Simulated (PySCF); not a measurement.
## BAt: one state, many levels of theory

State: ¹Σ⁺ (singlet), closed shell. Set-up: PySCF, scalar-relativistic core potentials, basis sets B def2-TZVPP, At def2-TZVPP with ECP60. De refers to B + At in their high-spin ground configurations, without counterpoise correction. A positive dipole means B(−)At(+).

```json
{"Level": "RHF", "Re (Å)": "2.253", "ωe (cm⁻¹)": "524", "De (eV)": "1.87", "μ (D)": "0.89"}
{"Level": "RHF-MP2", "Re (Å)": "2.202", "ωe (cm⁻¹)": "566", "De (eV)": "3.50", "μ (D)": "n/a"}
{"Level": "RHF-SCS-MP2", "Re (Å)": "2.214", "ωe (cm⁻¹)": "554", "De (eV)": "3.30", "μ (D)": "n/a"}
{"Level": "RHF-CCSD", "Re (Å)": "2.227", "ωe (cm⁻¹)": "545", "De (eV)": "3.11", "μ (D)": "n/a"}
{"Level": "RHF-CCSD(T)", "Re (Å)": "2.228", "ωe (cm⁻¹)": "544", "De (eV)": "3.35", "μ (D)": "n/a"}
{"Level": "PBE", "Re (Å)": "2.244", "ωe (cm⁻¹)": "526", "De (eV)": "3.72", "μ (D)": "1.51"}
{"Level": "BLYP", "Re (Å)": "2.264", "ωe (cm⁻¹)": "504", "De (eV)": "3.43", "μ (D)": "1.38"}
{"Level": "r²SCAN", "Re (Å)": "2.239", "ωe (cm⁻¹)": "532", "De (eV)": "3.46", "μ (D)": "1.46"}
{"Level": "TPSSh", "Re (Å)": "2.241", "ωe (cm⁻¹)": "529", "De (eV)": "3.38", "μ (D)": "1.42"}
{"Level": "r²SCANh", "Re (Å)": "2.234", "ωe (cm⁻¹)": "537", "De (eV)": "3.37", "μ (D)": "1.42"}
{"Level": "PBE0", "Re (Å)": "2.227", "ωe (cm⁻¹)": "542", "De (eV)": "3.44", "μ (D)": "1.42"}
{"Level": "MN15", "Re (Å)": "2.219", "ωe (cm⁻¹)": "537", "De (eV)": "3.47", "μ (D)": "1.29"}
{"Level": "ωB97X", "Re (Å)": "2.219", "ωe (cm⁻¹)": "549", "De (eV)": "3.21", "μ (D)": "1.46"}
```

Which functional lies closest to RHF-CCSD(T) in De, which farthest, and by how much do they differ from it?

Closest is r²SCANh (+0.6 pm in Re, -1.3 % in ωe, +0.02 eV in De against RHF-CCSD(T) in the same basis), farthest PBE (+1.6 pm in Re, -3.3 % in ωe, +0.37 eV in De). CCSD(T) converges more slowly with the basis than the functionals do and binds too weakly in this one, so the order can change at the basis-set limit.

What does a quarter of exact exchange do here, going from PBE to PBE0?

PBE0 less PBE: -1.7 pm in Re, +3.0 % in ωe, -0.28 eV in De. Exact exchange removes part of the self-interaction that spreads semilocal densities, and in most molecules shortens and stiffens the bond and lowers De.

What does the step from GGA to meta-GGA do here, going from PBE to r²SCAN?

r²SCAN less PBE: -0.5 pm in Re, +1.1 % in ωe, -0.26 eV in De. 

Correlated steps freeze 5 core orbitals. Spin–orbit coupling is left out, which matters for elements this heavy, above all for dissociation energies. Where the molecule has an RHF reference, its open-shell atoms are computed with UHF.

The whole job (state search and all levels along the bond) took about 4.1 min on 1 thread of AMD EPYC 7R43 64-Core (shared host), peak memory 1.5 GiB.
